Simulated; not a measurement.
Values are calculated unless marked as measured or tabulated.
Pb4+, configuration [Xe] 4f14 5d10 (the NIST ground configuration). Level of theory: Dirac Kohn-Sham, BLYP, spin-unpolarised, spherical densities, finite nucleus; Fermi nuclear charge, rms radius 5.5012 fm (a radial shooting solver on a logarithmic mesh with Libxc functionals).

Normalised radial functions P(r) = r R(r) (large component), r in bohr:

```
   r/bohr * 5p3/2, o 5d3/2, + 6p1/2 (the largest magnitude, 1.18, reaches the edge; | marks zero, & curves that meet)
  0.00202                             &
 0.002352                             &
 0.002716                             &
 0.003162                             &
 0.003651                             &
 0.004251                             &*
 0.004949                             o&
 0.005715                             o&
 0.006653                             o&
 0.007746                             o&
 0.008945                             o+*
  0.01041                             o+*
  0.01203                             o +*
    0.014                             o +*
   0.0163                             o + *
  0.01882                             |o+  *
  0.02191                             |o +  *
  0.02531                             |o +  *
  0.02946                             | o+   *
   0.0343                             | o+   *
  0.03961                             | +o   *
  0.04611                             | + o *
  0.05368                             |+   &
    0.062                             +  *  o
  0.07218                            +*      o
  0.08336                          *+ |       o
  0.09704                      *   +  |       o
    0.113                    *    +   |       o
   0.1305                   *     +   |     o
   0.1519                    *     +  |   o
   0.1768                        *   +o
   0.2042                          o  * +
   0.2377                      o      |   + *
   0.2745                   o         |    +      *
   0.3196                 o           |     +        *
   0.3721                  o          |   +         *
   0.4297                      o      |+      *
   0.5003                          + o*
   0.5777                   *  +      |    o
   0.6726          *         +        |           o
    0.783    *               +        |                 o
   0.9043  *                    +     |                     o
    1.053    *                       +|                      o
    1.226        *                    |    +                o
    1.415              *              |         +        o
    1.648                   *         |              &
    1.903                       *     |          o     +
    2.215                          *  |      o          +
    2.579                            *|   o           +
    2.978                             * o         +
    3.467                             *o       +
    4.036                             &    +
    4.662                             &  +
    5.427                             &+
    6.267                             &
    7.296                             &
```

5p3/2: eigenvalue -120.82 eV, 3 radial nodes at r = 0.0719, 0.205, 0.498 bohr, <r> = 1.00 bohr, 90 % of the charge inside 1.44 bohr. 5d3/2: eigenvalue -63.082 eV, 2 radial nodes at r = 0.180, 0.515 bohr, <r> = 1.24 bohr, 90 % of the charge inside 1.86 bohr. 6p1/2 (empty): eigenvalue -38.245 eV, 4 radial nodes at r = 0.0630, 0.186, 0.443, 1.09 bohr, <r> = 2.31 bohr, 90 % of the charge inside 3.29 bohr.

The run behind this took 0.22 s of wall time on one thread (processor not recorded).
